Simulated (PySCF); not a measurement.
# Spin states and ions at one geometry of [Pb(CCH)2]2+

PySCF 2.14.0, RKS B3LYP, Pb def2-SVP with ECP60, C def2-SVP, H def2-SVP; non-relativistic Hamiltonian with scalar-relativistic core potentials where named; density fitting; no spin-orbit coupling; singlets restricted, open shells unrestricted. The geometry is relaxed for charge +2, singlet, vacuum:

```xyz
7

Pb    0.0000    0.0000    0.9311
C     1.9914    0.0000    0.9319
C     3.2156    0.0000    0.9363
H     4.3081    0.0000    0.9407
C    -1.9914    0.0000    0.9319
C    -3.2156    0.0000    0.9363
H    -4.3081    0.0000    0.9407
```

Energies count from the relaxed state; an electron taken off or put on is at rest in vacuum. Charges and spins are Mulliken's.

**Question.** Order these states by energy, lowest first.
A. charge +3, doublet, vacuum
B. charge +2, singlet, vacuum
C. charge +1, doublet, vacuum
D. charge +2, triplet, vacuum

**Answer.** C (-12.05 eV), B (0.00 eV), D (3.42 eV), A (21.03 eV).

**Question.** How do charge and spin on the first atom follow?

**Answer.** 
```tsv
state	spin squared	charge on Pb1 (e)	spin on Pb1 (e)	dipole about the centre of mass (D)
charge +2, singlet, vacuum	0.00	1.14	0.00	0.03
charge +2, triplet, vacuum	2.02	1.05	0.27	0.01
charge +3, doublet, vacuum	0.77	1.36	-0.11	0.03
charge +1, doublet, vacuum	0.76	0.59	0.79	0.01
```

With an electron taken off (doublet) the charges change, summed by element, by Pb +0.22 e, C +0.65 e, H +0.14 e. The vertical ionisation energy is 21.03 eV, against −ε(HOMO) = 18.86 eV of the relaxed state. The level lies 2.2 eV too high, as is usual for semilocal functionals and global hybrids, which keep a self-interaction error.

With an electron put on (doublet) the charges change, summed by element, by Pb -0.55 e, C -0.32 e, H -0.14 e. The vertical electron affinity is 12.05 eV, against −ε(LUMO) = 14.15 eV of the relaxed state.

Open shells may have lower solutions than those found.

Timing: 5 timed runs behind this (inputs of 7 atoms) needed 3.6 to 58 s of wall time each (median 5.2 s), on 2 threads of Arm Neoverse N1. The hosts were shared with other jobs.
